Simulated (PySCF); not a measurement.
SMILES c1c(F)cc(C)cc1, singlet (GFN2-xTB optimised geometry):

```
15

C     -1.593    -1.922    -0.023
C     -0.835    -0.631     0.000
C     -1.504     0.588    -0.001
C     -0.808     1.783    -0.001
C      0.576     1.789     0.000
C      1.232     0.573     0.000
F      2.584     0.557     0.002
C      0.554    -0.631     0.000
H     -1.801    -2.211    -1.054
H     -1.017    -2.720     0.440
H     -2.543    -1.823     0.496
H     -2.584     0.598    -0.001
H     -1.345     2.720    -0.001
H      1.141     2.708     0.002
H      1.111    -1.555     0.001
```

Level of theory: PBE/def2-TZVP (PySCF).

What are the frontier orbital energies and the dipole moment?

HOMO-2 -8.16 eV, HOMO-1 -6.35 eV, HOMO -5.99 eV, LUMO -1.26 eV, LUMO+1 -1.00 eV; dipole moment 1.65 D.

On the same geometry PBE0/def2-TZVP (PySCF) gives HOMO-2 -9.75 eV, HOMO-1 -7.38 eV, HOMO -7.04 eV, LUMO -0.37 eV, LUMO+1 -0.09 eV; dipole moment 1.80 D.

Meta-Löwdin charges at PBE/def2-TZVP: C1 -0.36, C2 0.04, C3 -0.15, C4 -0.11, C5 -0.17, C6 0.28, F7 -0.25, C8 -0.18, H9 0.13, H10 0.13, H11 0.13, H12 0.12, H13 0.13, H14 0.14, H15 0.13.
